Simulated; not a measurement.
Start from `[SiH3]N[CH2][GeH3]` and change one atom or group to get `N[CH2][GeH3]`.

PBE0-D4/def2-TZVP geometries, multiplicity 1. Each molecule was computed in one conformer, which needn't be the lowest.

Scalar relativity is left out up to krypton.

```
                                      property  `[SiH3]N[CH2][GeH3]`
           LUMO energy (B3LYP/def2-TZVPP) / eV                  0.00
          HOMO–LUMO gap (PBE0/def2-TZVPP) / eV                  6.98
            LUMO energy (PBE0/def2-TZVPP) / eV                  0.24
size of the dipole moment (PBE/def2-TZVPP) / D                  0.75
zero-point energy (PBE0-D4/def2-TZVP) / kJ/mol                 242.1
         LUMO energy (ωB97M-V/def2-TZVPP) / eV                  1.81
```

Question: Give the same properties after the change, and the shifts. (Best estimate.)

Answer: the program gave:
```csv
property,`N[CH2][GeH3]`,shift
LUMO energy (B3LYP/def2-TZVPP) / eV,0.41,0.41
HOMO–LUMO gap (PBE0/def2-TZVPP) / eV,7.63,0.65
LUMO energy (PBE0/def2-TZVPP) / eV,0.73,0.49
size of the dipole moment (PBE/def2-TZVPP) / D,1.61,0.86
zero-point energy (PBE0-D4/def2-TZVP) / kJ/mol,204.0,-38.1
LUMO energy (ωB97M-V/def2-TZVPP) / eV,2.21,0.40
```

With PBE0 the HOMO falls by 0.16 eV and the LUMO rises by 0.49 eV, so the gap widens by about 0.65 eV. PBE moves the HOMO by 0.01 eV and ωB97M-V by -0.26 eV. The zero-point energy changes by -38.1 kJ/mol with -9 modes. Dipoles are sizes alone; their direction can turn.

B3LYP here is the variant with VWN-RPA as its local correlation; programs differ in this.

Positive LUMOs are unbound, so they and the gaps depend on the basis.

Wall-clock times of runs on species here (10 to 13 atoms): PBE0-D4/def2-TZVPP single point (2 runs), 2.5 to 4.4 s each; B97M-V/def2-TZVPP single point (2 runs), 6.5 to 8 s each; wB97M-V/def2-TZVPP single point (2 runs), 9.5 to 16 s each; PBE0-D4/def2-TZVP relaxation (2 runs), 21 to 52 s each; PBE0-D4/def2-TZVP vibrational analysis (2 runs), 2 to 2.3 min each. They ran on 2 to 4 threads of Arm Neoverse V1 or Intel Xeon Platinum 8488C (where recorded). Some hosts were shared, so the times are rough. The program was a development build.
